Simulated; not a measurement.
Reactions of AlBrH2S2, SMILES `[SH][Al]([SH])[Br]`.

Calculated with an electronic-structure code (gas phase, PBE0-D4/def2-TZVP geometries, no zero-point term in ΔE). CBS: MP2 limit from def2 TZ/QZ plus the TZ coupled-cluster correction, frozen cores. This one scheme is used for every species. No spin–orbit coupling; open shells (•) take unrestricted orbitals. For Br outer-core shells are correlated without core-valence functions, which leaves a few kJ/mol of doubt a bond. Scalar relativity is left out up to krypton. Each species was taken in one conformer, which may not be the lowest.

Q: Order these by ΔE at CCSD(T)/CBS, lowest first. (Estimate.)
A. `[SH][Al]([SH])[Br]` → `[SH][Al][Br]`• + `[SH]`•
B. `[SH][Al]([SH])[Br]` + H–F → `[F][Al]([SH])[Br]` + H₂S
C. `[SH][Al]([SH])[Br]` + CH₃OH → `C[O][Al]([SH])[SH]` + HBr

A: B (-15.6 kcal/mol), C (+7.3 kcal/mol), A (+95.7 kcal/mol).

Largest T1 diagnostic: 0.012, for `C[O][Al]([SH])[SH]`.

Wall times of runs on species here: PBE0-D4/def2-TZVP relaxation (9 runs), 0.6 s to 6.1 min each. They ran on 2 threads of AMD EPYC 7R13 (where recorded), plus one NVIDIA H100 GPU for one of the runs. Some shared hosts and GPUs; development build.
